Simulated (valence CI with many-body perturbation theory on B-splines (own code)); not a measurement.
# Cn79+: calculated level list

Calculated by valence CI with perturbative core correlation (CI+MBPT): five valence electrons over a frozen Dirac-Fock core [Ar] 3d10, a basis of 11 s, 11 p, 10 d, 8 f, 5 g, 2 h functions for each j, with the one-electron correlation potential Σ1 (screened to all orders), the two-electron term Σ2, the three-electron term Σ3, Breit, model QED; selected single and double excitations, second order for the rest, scaled by the run's own slope (own B-spline code, finite nucleus).

No measured spectrum was set against this ion. As an estimate, large intervals hold to a few tenths of a per cent, small ones and those within an open d or f shell to about a per cent. Among the levels kept, up to 2300 cm⁻¹ of a level comes from second order outside the variational space, and about a tenth of that is noise between levels of different J, which matters for small intervals. The start configuration was taken from a lighter ion of the sequence.

Levels 1 to 45 of 175, with energies above the lowest level, (4s^2 4p1/2^2 4p3/2) J=3/2. "Leading %" is the weight of the configuration and term that name the level; weights of strongly mixed levels are sums over their largest components and can fall short. In the jj column 3d3/2^4 stands for four electrons in 3d with j = 3/2.

```tsv
No.	Configuration	Term	J	E (× 10³ cm⁻¹)	Leading %	Second component	Leading jj	g
1	4s²4p³	²P°	3/2	0.00	49	28 % 4s²4p³ ²D°	4s^2 4p1/2^2 4p3/2 (100 %)	1.325
2	4s²4p²4d	²D	3/2	2410.5	43	32 % 4s²4p²4d ⁴F	4s^2 4p1/2^2 4d3/2 (100 %)	0.781
3	4s²4p²4d	²D	5/2	3894.7	37	18 % 4s²4p²4d ⁴D	4s^2 4p1/2^2 4d5/2 (100 %)	1.189
4	4s²4p²4f	²F°	5/2	6456.4	42	29 % 4s²4p²4f ⁴G°	4s^2 4p1/2^2 4f5/2 (100 %)	0.843
5	4s²4p²4f	²F°	7/2	6935.6	38	17 % 4s²4p²4f ⁴F°	4s^2 4p1/2^2 4f7/2 (100 %)	1.131
6	4s²4p³	⁴S°	3/2	7568.7	55	44 % 4s²4p³ ²D°	4s^2 4p1/2 4p3/2^2 (100 %)	1.454
7	4s²4p³	²D°	5/2	7639.9	100		4s^2 4p1/2 4p3/2^2 (100 %)	1.184
8	4s²4p³	²P°	1/2	7740.1	100		4s^2 4p1/2 4p3/2^2 (100 %)	0.643
9	4s4p⁴	⁴P	5/2	9288.2	66	31 % 4s4p⁴ ²D	4s 4p1/2^2 4p3/2^2 (98 %)	1.453
10	4s4p⁴	²S	1/2	9509.0	62	22 % 4s4p⁴ ⁴P	4s 4p1/2^2 4p3/2^2 (94 %)	1.996
11	4s4p⁴	²P	3/2	9520.5	48	31 % 4s4p⁴ ²D	4s 4p1/2^2 4p3/2^2 (90 %)	1.177
12	4s²4p²4d	⁴F	5/2	9957.3	46	44 % 4s²4p²4d ²F	4s^2 4p1/2 4p3/2 4d3/2 (99 %)	0.957
13	4s²4p²4d	⁴F	3/2	9973.6	40	26 % 4s²4p²4d ⁴D	4s^2 4p1/2 4p3/2 4d3/2 (98 %)	0.884
14	4s²4p²4d	⁴D	1/2	9974.3	80	13 % 4s²4p²4d ²P	4s^2 4p1/2 4p3/2 4d3/2 (99 %)	0.190
15	4s²4p²4d	²G	7/2	10036	57	25 % 4s²4p²4d ²F	4s^2 4p1/2 4p3/2 4d3/2 (99 %)	1.003
16	4s²4p²4d	²D	5/2	10253	38	24 % 4s²4p²4d ²F	4s^2 4p1/2 4p3/2 4d3/2 (98 %)	1.133
17	4s²4p²4d	²D	3/2	10290	36	26 % 4s²4p²4d ²P	4s^2 4p1/2 4p3/2 4d3/2 (91 %)	1.181
18	4s²4p²4d	²P	1/2	10300	40	32 % 4s²4p²4d ⁴P	4s^2 4p1/2 4p3/2 4d3/2 (96 %)	1.666
19	4s²4p²4d	⁴D	7/2	11327	49	36 % 4s²4p²4d ⁴F	4s^2 4p1/2 4p3/2 4d5/2 (100 %)	1.302
20	4s²4p²4d	²G	9/2	11409	65	34 % 4s²4p²4d ⁴F	4s^2 4p1/2 4p3/2 4d5/2 (100 %)	1.173
21	4s²4p²4d	²P	3/2	11433	48	22 % 4s²4p²4d ⁴P	4s^2 4p1/2 4p3/2 4d5/2 (99 %)	1.315
22	4s²4p²4d	²F	5/2	11461	39	26 % 4s²4p²4d ²D	4s^2 4p1/2 4p3/2 4d5/2 (99 %)	1.098
23	4s²4p²4d	⁴P	5/2	11584	42	36 % 4s²4p²4d ²D	4s^2 4p1/2 4p3/2 4d5/2 (98 %)	1.295
24	4s²4p²4d	²F	7/2	11614	69	18 % 4s²4p²4d ⁴F	4s^2 4p1/2 4p3/2 4d5/2 (99 %)	1.134
25	4s²4p²4d	²D	3/2	11652	60	23 % 4s²4p²4d ²P	4s^2 4p1/2 4p3/2 4d5/2 (99 %)	0.935
26	4s²4p²4d	²P	1/2	11666	55	38 % 4s²4p²4d ²S	4s^2 4p1/2 4p3/2 4d5/2 (99 %)	1.218
27	4s4p³4d	⁴D°	5/2	11671	29	16 % 4s4p³4d ⁶D°	4s 4p1/2^2 4p3/2 4d3/2 (99 %)	1.231
28	4s4p³4d	⁴D°	3/2	11678	30	19 % 4s4p³4d ⁶D°	4s 4p1/2^2 4p3/2 4d3/2 (98 %)	1.232
29	4s4p³4d	⁴P°	1/2	11685	48	24 % 4s4p³4d ⁶D°	4s 4p1/2^2 4p3/2 4d3/2 (99 %)	2.255
30	4s4p³4d	²F°	7/2	11753	27	22 % 4s4p³4d ⁴F°	4s 4p1/2^2 4p3/2 4d3/2 (98 %)	1.205
31	4s4p³4d	²D°	3/2	11883	35	14 % 4s4p³4d ⁴D°	4s 4p1/2^2 4p3/2 4d3/2 (93 %)	1.006
32	4s4p³4d	²F°	5/2	11942	36	20 % 4s4p³4d ⁴G°	4s 4p1/2^2 4p3/2 4d3/2 (96 %)	0.925
33	4s4p³4d	⁴D°	1/2	11956	44	30 % 4s4p³4d ²P°	4s 4p1/2^2 4p3/2 4d3/2 (95 %)	0.539
34	4s²4p4d²	⁴G°	5/2	12424	48	36 % 4s²4p4d² ²F°	4s^2 4p1/2 4d3/2^2 (96 %)	0.757
35	4s²4p4d²	²P°	1/2	12696	48	34 % 4s²4p4d² ⁴D°	4s^2 4p1/2 4d3/2^2 (95 %)	0.640
36	4s²4p4d²	²D°	3/2	12761	40	30 % 4s²4p4d² ⁴F°	4s^2 4p1/2 4d3/2^2 (94 %)	0.805
37	4s4p³4d	⁴F°	9/2	13018	51	24 % 4s4p³4d ⁶D°	4s 4p1/2^2 4p3/2 4d5/2 (99 %)	1.325
38	4s4p³4d	²D°	5/2	13159	30	22 % 4s4p³4d ⁴D°	4s 4p1/2^2 4p3/2 4d5/2 (98 %)	1.358
39	4s4p³4d	⁴D°	7/2	13225	31	21 % 4s4p³4d ²F°	4s 4p1/2^2 4p3/2 4d5/2 (97 %)	1.254
40	4s4p³4d	²D°	3/2	13249	37	17 % 4s4p³4d ⁴D°	4s 4p1/2^2 4p3/2 4d5/2 (96 %)	1.108
41	4s4p³4d	⁴D°	7/2	13314	33	28 % 4s4p³4d ²F°	4s 4p1/2^2 4p3/2 4d5/2 (94 %)	1.210
42	4s4p³4d	²P°	1/2	13400	50	28 % 4s4p³4d ⁴D°	4s 4p1/2^2 4p3/2 4d5/2 (98 %)	0.735
43	4s4p³4d	²P°	3/2	13428	32	14 % 4s4p³4d ²D°	4s 4p1/2^2 4p3/2 4d5/2 (93 %)	1.325
44	4s4p³4d	²D°	5/2	13463	35	22 % 4s4p³4d ²F°	4s 4p1/2^2 4p3/2 4d5/2 (93 %)	1.106
45	4s²4p4d²	⁴G°	7/2	13816	42	13 % 4s²4p4d² ²G°	4s^2 4p1/2 4d3/2 4d5/2 (83 %)	0.999
```

The ionisation energy to 4s²4p² ³P0 of the next ion comes out as 6594.1 eV. All 175 levels together are meant to be complete up to 19035 × 10³ cm⁻¹.

Time and hardware: a run of the calculation behind this took 4.4 min (wall time) on one thread of Arm Neoverse V2. The host was shared with other jobs.
